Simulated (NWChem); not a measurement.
System: C2H10BN; SMILES of its parts B.CNC

```xyz
14

B      0.1063    -1.5667     0.0000
H     -0.3732    -2.0465    -1.0213
H      1.3335    -1.5667     0.0000
H     -0.3732    -2.0465     1.0213
C      0.1031     0.6958    -1.2171
N     -0.3356     0.0038     0.0000
C      0.1031     0.6958     1.2171
H     -0.2364     1.7438    -1.2287
H      1.2000     0.6626    -1.2575
H     -0.2882     0.1610    -2.0908
H     -1.3570    -0.0180     0.0000
H     -0.2364     1.7438     1.2287
H      1.2000     0.6626     1.2575
H     -0.2882     0.1610     2.0908
```
Atoms are numbered in this order, from 1.

Coordinates come from a PBE0/def2-SVP optimisation.

Symmetry labels are those of Cs in the frame above (b1 and b2, or b-type labels, depend on it).

Task: List the 4 lowest vertical singlet excitations from PBE0/def2-SVP, TDA (NWChem).

Result: 
```tsv
state	energy (eV)	oscillator strength	symmetry	leading excitation (squared amplitude)
S1	7.28	0.013	a"	HOMO → LUMO (0.98)
S2	7.36	0.010	a'	HOMO−1 → LUMO (0.98)
S3	8.74	0.009	a"	HOMO → LUMO+1 (0.97)
S4	8.78	0.020	a'	HOMO−1 → LUMO+1 (0.91)
```
